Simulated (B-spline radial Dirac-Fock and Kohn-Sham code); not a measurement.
Method: Dirac-Fock ΔSCF + Breit + QED. Computed with a B-spline atomic structure program. Free atoms and ions in their tabulated ground configurations, energies from the vacuum level.

Question: Order these levels by binding energy, lowest first.
A. Ca⁶⁺ 3s
B. At⁵⁺ 5d3/2
C. Tl⁴⁺ 5p3/2
D. V³⁺ 3s
E. Rf⁴⁺ 6s
F. No⁵⁺ 6p1/2

Answer: B (104.5 eV), F (108.0 eV), D (119.5 eV), E (127.0 eV), C (130.4 eV), A (145.6 eV).
